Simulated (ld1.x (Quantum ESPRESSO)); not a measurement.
## Cutoff test, Mo (Z = 42), TM

Mo, norm-conserving Troullier–Martins (Kleinman–Bylander form), made with ld1.x (Quantum ESPRESSO) 7.5 (LDA (PZ), scalar-relativistic). Core [Ar] 3d10, reference 4s2 4p6 4d5.5 5s0.5 5p0. Waves: 4s (bound): rc 1.35 bohr; 4d (bound): rc 2.35 bohr; 4p (bound): rc 1.20 bohr. Local part: the p channel. Core correction: Bessel-smoothed model core inside 1.05 bohr.

Occupied shells without a wave of their own: 5s. They enter only through the test configuration that unscreens the potential, and ld1.x also counts them in the model core charge.

The pseudo-atom Hamiltonian at the reference potential is diagonalised in spherical Bessel functions j_l(qr) that vanish at 20 bohr, with q² up to the cutoff. All-electron valence levels (Ry): 4s -4.6521, 5s -0.2942, 4d -0.2328, 4p -2.7571, 5p -0.0735.

Problem. How do the lowest levels (Ry) of each channel move with the cutoff, and are there ghosts?

Solution.

```tsv
cutoff (Ry)	s #1	s #2	d #1	p #1	p #2	p #3	f #1	Σ f·Δε (mRy)
8	-4.2032	-0.2641	0.0144	-2.1266	-0.0446	0.0620	0.1064	6057.8
15	-4.2907	-0.2682	-0.1114	-2.6575	-0.0689	0.0535	0.1064	2003.6
25	-4.5435	-0.2874	-0.2200	-2.6875	-0.0713	0.0528	0.1064	711.2
40	-4.6310	-0.2969	-0.2327	-2.7260	-0.0726	0.0525	0.1064	230.5
60	-4.6393	-0.2975	-0.2327	-2.7540	-0.0738	0.0521	0.1064	45.2
90	-4.6512	-0.2984	-0.2328	-2.7556	-0.0739	0.0521	0.1064	11.4
120	-4.6515	-0.2985	-0.2328	-2.7569	-0.0740	0.0521	0.1064	2.6
180	-4.6521	-0.2985	-0.2328	-2.7571	-0.0740	0.0521	0.1064	0.3
400	-4.6521	-0.2985	-0.2328	-2.7572	-0.0740	0.0521	0.1064	0.0
```

Result: no extra level below or beside the all-electron valence levels (s, d, p, f tested); 10 mRy is reached at 100 Ry and 1 mRy at 140 Ry.

ld1.x takes every shell without a wave as core, so the model core holds the 5s electrons as well and exchange and correlation see them twice. This cancels in the reference configuration, but the file is broken for other ones, and its errors say nothing about a proper core correction. Its largest configuration-test error is -423 meV.

Time and hardware: the run behind this needed 1.5 s (wall time) on one thread (processor not recorded).
